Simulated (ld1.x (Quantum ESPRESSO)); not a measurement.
# curium (Cm) ultrasoft: all-electron and pseudo phase curves

curium, ultrasoft, made with ld1.x (Quantum ESPRESSO) 7.5 (PBE, scalar-relativistic). Core [Xe] 4f14 5d10, reference 5f7 6s2 6p6 6d1 7s1.5 7p0.5. Waves: 6s (bound): rcut 1.70, rcutus 1.75 bohr; 7s (bound): rcut 1.70, rcutus 1.75 bohr; 6p (bound): rcut 2.65, rcutus 2.85 bohr; 7p (bound): rcut 2.65, rcutus 2.85 bohr; 6d (bound): rcut 4.10, rcutus 4.50 bohr; 6d channel at 3.15 Ry: rcut 4.10, rcutus 4.50 bohr; 5f (bound): rcut 0.75, rcutus 1.00 bohr; 5f channel at 0.3 Ry: rcut 0.75, rcutus 1.00 bohr. Local part: all-electron potential smoothed inside 3.20 bohr (lloc = -1). Core correction: none. Augmentation charge: PSQ, inside the norm-conserving radii.

The phase is arctan(r·u′/u) with u = r·R(r), unwrapped; energies in Ry, scanned from -6 to 5 Ry. A pole is an energy at which the radial function vanishes at the test radius. The pseudo phase is shifted by a multiple of π to meet the all-electron one at the reference energy, and phase errors are pseudo minus all-electron; the curves can meet again beyond the range given. Levels narrower than the energy grid can be missing from the lists of poles. n/a: not evaluated, since a narrow level or a reset projector energy made the automatic matching unsafe.

| channel | radius (bohr) | reference energy (Ry) | poles, all-electron | poles, pseudo | unbroken range about the reference energy with phases within 0.05 rad | phase error 1 Ry above the reference energy (rad) |
| --- | --- | --- | --- | --- | --- | --- |
| s | 4.91 | -0.37 | -0.13, 2.13 | -0.13, 2.07, 4.93 | n/a | n/a |
| p | 4.91 | -0.11 | 0.52, 3.06 | 0.51, 2.71 | below 1.3 | -0.005 |
| d | 4.91 | -0.19 | -0.09, 1.61, 4.49 | -0.08, 1.92, 4.63 | -0.2 to 0.1 | +1.621 |
| f | 4.91 | -0.56 | -0.54, 1.23, 3.39 | -0.54, 1.23, 3.44 | below 2.1 | +0.000 |

Phases in the p channel:

```
E (Ry)  all-electron  pseudo
 -6.00         1.486   1.486
 -5.74         1.484   1.484
 -5.48         1.482   1.482
 -5.22         1.479   1.479
 -4.96         1.477   1.477
 -4.70         1.474   1.474
 -4.44         1.471   1.471
 -4.18         1.468   1.468
 -3.92         1.464   1.464
 -3.66         1.460   1.460
 -3.40         1.456   1.456
 -3.14         1.450   1.450
 -2.88         1.445   1.445
 -2.62         1.438   1.438
 -2.36         1.429   1.429
 -2.10         1.417   1.417
 -1.84         1.412   1.412
 -1.58         1.394   1.394
 -1.32         1.372   1.372
 -1.06         1.341   1.341
 -0.80         1.291   1.291
 -0.54         1.188   1.188
 -0.28         0.851   0.851
 -0.02        -0.794  -0.794
  0.24        -1.410  -1.411
  0.50        -1.564  -1.565
  0.76        -1.652  -1.655
  1.02        -1.740  -1.749
  1.28        -1.892  -1.927
  1.54        -2.456  -2.803
  1.80        -4.092  -4.288
  2.06        -4.473  -4.542
  2.32        -4.589  -4.635
  2.58        -4.647  -4.689
  2.84        -4.686  -4.734
  3.10        -4.716  -4.780
  3.36        -4.744  -4.852
  3.62        -4.774  -5.046
  3.88        -4.810  -6.801
  4.14        -4.864  -7.619
  4.40        -4.976  -7.740
  4.66        -5.390  -7.792
  4.92        -7.151  -7.823
```

The calculation behind this needed 2.5 s of wall time on one thread (processor not recorded).
